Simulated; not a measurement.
Isolated molecules relaxed with PBE0-D4/def2-TZVP; ΔE leaves out vibrations. CCSD(T)/CBS adds triple-zeta CCSD(T) − MP2 to the extrapolated MP2 energy (def2 sets, frozen cores). This one scheme is used for every species. Functionals use def2-TZVPP. B3LYP here is the variant with VWN-RPA as its local correlation; programs differ in this. One conformer a species, not always the lowest.

Reaction (substitution at a C–C bond): `CC(F)F` + `CN[Si](O)(F)Cl` → `CN[Si](F)(Cl)OC` + `FCF`

```csv
level,ΔE (kJ/mol),difference from CCSD(T)/CBS
PBE-D4,81.2,-3.5
r2SCAN-D4,86.3,1.6
PBE0-D4,82.9,-1.8
B3LYP-D4,75.5,-9.2
ωB97X-V,80.5,-4.2
B2PLYP,81.5,-3.2
PBE,84.1,-0.6
r2SCAN,87.5,2.8
PBE0,85.7,1.0
B3LYP,79.8,-4.9
HF/def2-TZVPP,75.7,-9.0
MP2/def2-TZVPP,85.5,0.8
CCSD/def2-TZVPP,81.6,-3.1
CCSD(T)/def2-TZVPP,81.8,-2.9
HF/def2-QZVPP,75.3,-9.4
SCS-MP2/def2-QZVPP,81.7,-3.0
CCSD(T)/CBS,84.7,0
```

Largest T1 diagnostic among the species: 0.011.

In def2-TZVPP, CCSD(T) changes the Hartree–Fock value by +6.1 kJ/mol (the triples alone add +0.2 kJ/mol) and MP2 changes it by +9.8 kJ/mol. The D4 term adds −4.3 kJ/mol with B3LYP and −2.8 kJ/mol with PBE0; it sums over pairs of atoms, weighted by their polarisabilities, and B3LYP, whose exchange is more repulsive, gets the larger term.

CCSD(T)/CBS has its own doubt, a few kJ/mol and more with outer-core shells, so smaller differences from it don't rank the levels.

Wall times of runs on species here (5 to 14 atoms): PBE-D4/def2-TZVPP single point (4 runs), 0.5 to 14 s each on 2 to 4 threads, plus one NVIDIA H100 GPU for one of the runs; PBE0-D4/def2-TZVP vibrational analysis (2 runs), 7 to 87 s each on 2 threads. They ran on AMD EPYC 7R13 or Arm Neoverse V2 (where recorded). Some hosts and some GPUs were shared, so the times are rough. The program was a development build.
